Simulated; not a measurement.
A set of 12 reactions (ligand exchange), with CCSD(T)/CBS values in kJ/mol:

| reaction | ΔE |
| --- | --- |
| `[NH2][Ge][OH]` + CH₃OH → `C[O][Ge][NH2]` + H₂O | -10.3 |
| `CBCl` + `NC[SiH3]` → `CBNC[SiH3]` + HCl | -48.2 |
| `C=C([SiH3])C[SiH3]` + `[NH2][Cd][OH]` → `[NH2][Cd][O][SiH3]` + `C=CC[SiH3]` | -111.4 |
| `[NH2][Ti]([OH])([OH])[Cl]` + HCl → `[NH2][Ti]([OH])([Cl])[Cl]` + H₂O | -36.1 |
| `F/C=[CH]/[AlH2]` + `CC(=N)O` → `C/C(O)=[N]\[AlH2]` + `C=CF` | -66.3 |
| `CC#CS[SiH3]` + `O[Si](O)(F)Cl` → `O[Si](F)(Cl)O[SiH3]` + `CC#CS` | -43.7 |
| `O=CBCl` + `OCC(F)(F)F` → `FC(F)(F)COBCl` + `C=O` | -144.3 |
| `C[SiH2]BO` + `[NH2][AlH2]` → `C[SiH2][NH][AlH2]` + `BO` | -83.4 |
| `O=C=[N][GeH]([F])[Cl]` + `C=N` → `C=[N][GeH]([F])[Cl]` + `N=C=O` | 32.4 |
| `[OH][Ge]([OH])([F])[Cl]` + HCl → `[OH][Ge]([F])([Cl])[Cl]` + H₂O | -26.6 |
| `Cl[SiH2][SeH]` + NH₃ → `N[SiH2][SeH]` + HCl | 38.1 |
| `O=CB(O)[SiH3]` + `OCF` → `OB([SiH3])OCF` + `C=O` | -114.3 |

Calculated with an electronic-structure code (gas phase, PBE0-D4/def2-TZVP geometries, no zero-point term in ΔE). CCSD(T)/CBS is the MP2 limit (def2-TZVPP, def2-QZVPP) plus CCSD(T) − MP2 in def2-TZVPP, frozen cores. This one scheme is used for every species. Double bonds are as drawn, so ΔE can hold a change between cis and trans. Functionals use def2-TZVPP. B3LYP here is the variant with VWN-RPA as its local correlation; programs differ in this. Elements past krypton have def2 core potentials. For Cd, Ge, Se, Ti outer-core shells are correlated without core-valence functions, which leaves a few kJ/mol of doubt a bond. Scalar relativity is left out up to krypton. Each species was taken in one conformer, which may not be the lowest.

(1) Give the mean, mean absolute and largest difference (level minus CCSD(T)/CBS, kJ/mol) for: PBE-D4, r2SCAN-D4, B3LYP-D4, ωB97X-V, ωB97M-V, PBE0, B3LYP, CCSD(T)/def2-TZVPP, HF/def2-QZVPP, MP2/def2-QZVPP, SCS-MP2/def2-QZVPP, HF/CBS(def2), MP2/CBS(def2), CCSD/CBS(def2). (An estimate is asked.)

The largest T1 diagnostic in the set is 0.024, for `[NH2][Ti]([OH])([Cl])[Cl]` (customary mark 0.02).

CCSD(T)/CBS is a level of theory with its own doubt, and the functionals carry their triple-zeta basis error, so these figures describe this set and don't rank the functionals.

Answers

(1) The calculation gave: 
| level | mean | mean absolute | largest |
| --- | --- | --- | --- |
| PBE-D4 | 5.1 | 7.4 | 17.7 |
| r2SCAN-D4 | 0.8 | 2.2 | 5.4 |
| B3LYP-D4 | -1.1 | 2.7 | -6.3 |
| ωB97X-V | 1.7 | 2.5 | 8.5 |
| ωB97M-V | 0.5 | 1.7 | 5.9 |
| PBE0 | 3.9 | 4.8 | 13.0 |
| B3LYP | 0.3 | 4.0 | -8.8 |
| CCSD(T)/def2-TZVPP | -0.1 | 2.6 | 5.1 |
| HF/def2-QZVPP | -4.6 | 12.7 | -37.4 |
| MP2/def2-QZVPP | -1.8 | 2.8 | -8.7 |
| SCS-MP2/def2-QZVPP | -1.8 | 3.3 | -8.5 |
| HF/CBS(def2) | -4.7 | 12.7 | -37.4 |
| MP2/CBS(def2) | -1.6 | 3.4 | -8.8 |
| CCSD/CBS(def2) | -0.2 | 2.0 | -5.1 |

Wall times of runs on species here (2 to 15 atoms): PBE-D4/def2-TZVPP single point (42 runs), 0.25 to 6 s each on 2 to 4 threads, plus one NVIDIA H100 GPU for 2 of the runs; B97M-V/def2-TZVPP single point (34 runs), 0.55 to 15 s each on 2 to 4 threads, plus one NVIDIA H100 GPU for one of the runs; CCSD(T)/def2-QZVPP single point (11 runs), 0.95 to 87 s each on 2 threads, plus one NVIDIA H100 GPU for 2 of the runs; PBE0-D4/def2-TZVP vibrational analysis (33 runs), 0.8 s to 4.7 min each on 2 to 4 threads, plus one NVIDIA H100 GPU for one of the runs. They ran on various AMD EPYC, Arm Neoverse and Intel Xeon processors (where recorded). Some hosts and some GPUs were shared, so the times are rough. The program was a development build.
